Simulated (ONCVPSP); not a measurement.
# barium: ONCV pseudisation with LDA (Perdew-Wang 92), scalar-relativistic reference atom.

| Item | Value |
| --- | --- |
| Element | barium |
| Generator | ONCVPSP 4.0.1 |
| Type | optimised norm-conserving Vanderbilt (ONCV) |
| Functional | LDA (Perdew-Wang 92) |
| Relativity | scalar-relativistic |
| Frozen core | [Xe] |
| Valence charge | 2 |
| Reference configuration | 6s2 |
| Partial waves | 6s: rc 4.00 bohr, ncon 4, nbas 8, qcut 1.6 1/bohr, 2 projectors, debl 3.3 Ha; p scattering state at 0.35 Ha: rc 4.15 bohr, ncon 4, nbas 7, qcut 1.9 1/bohr, 3 projectors, debl 1.9 Ha; d scattering state at 0.45 Ha: rc 3.20 bohr, ncon 4, nbas 7, qcut 3 1/bohr, 2 projectors, debl 1.3 Ha |
| Local potential | polynomial inside 3.10 bohr (lpopt 5, dvloc0 0 Ha) |
| Core correction | Teter function, fcfact 2.75, rcfact 1.45 |

In the p channel the program set the typed energies aside and used 0.050, 1.950, 3.850 Ha. In the d channel the program set the typed energies aside and used 0.050, 1.350 Ha.

All-electron outer shells of the reference configuration (LDA (PZ), scalar-relativistic, ld1.x):

| shell | level (eV) | outermost node (bohr) | outermost maximum (bohr) |
| --- | --- | --- | --- |
| 6s | -3.35 | 1.96 | 4.05 |

Question: Estimate the cutoffs (Ha) at which the residual kinetic energy of the hardest occupied pseudo-wave falls to 1 and 0.1 mHa per electron.

Answer: 1.2 Ha and 4.1 Ha. The cutoffs count occupied waves only; projector 2 of the s channel, the hardest unoccupied one, needs 18 Ha at the loose tolerance.

Question: What does a ghost test show?

Answer: No bound ghost flagged; GHOST(+) flagged for p at 97.1 eV.

Question: Tests: 6s1; 6s1.5; 6s1 6p1; 5d0.5 6s1.5. Which has the largest error in its energy relative to the reference configuration, and how large is it?

Answer: 6s1, with -12 meV (all-electron minus pseudo) on +5.54 eV.

Cost: the ONCVPSP run behind this took 9.5 s (wall time) on one thread (processor not recorded).
